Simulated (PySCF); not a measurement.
HCl$_{3}$OTi, singlet, at a GFN2-xTB geometry (such geometries of metal compounds can be far from the true shape).

Here is a job for PySCF.
```python
from pyscf import gto, scf, dft

mol = gto.Mole()
mol.atom = '''
    Ti   -0.31898315    0.16422268    0.01665685
    Cl    1.28654172    1.40077087   -0.62802818
    Cl    0.36942043   -0.63338132    1.86390039
    Cl   -0.24047436   -1.49612771   -1.30978699
    O    -1.79928869    0.92633109    0.09395633
    H    -2.65135360    1.36500122    0.13844996
'''
mol.basis = '6-31g'
mol.verbose = 4
mol.build()

mf = dft.RKS(mol)
mf.xc = 'pbe0'
mf.kernel()
```

Problem. What nuclear repulsion energy does PBE0/6-31G in PySCF give?

Solution. 555.1847 Eh

Problem. What is the computed HOMO energy (PBE0/6-31G)?

Solution. -9.19 eV

Problem. Give the number of basis functions at the level PBE0/6-31G.

Solution. 77

Problem. Give the dipole moment at the level PBE0/6-31G.

Solution. 4.41 D

Problem. What Mulliken (on the basis functions themselves) charges in atom order does PBE0/6-31G give?

Solution. Ti1 0.60, Cl2 -0.12, Cl3 -0.12, Cl4 -0.12, O5 -0.71, H6 0.46

Problem. Roughly what does it cost on one core?

Solution. roughly 11 core-seconds.
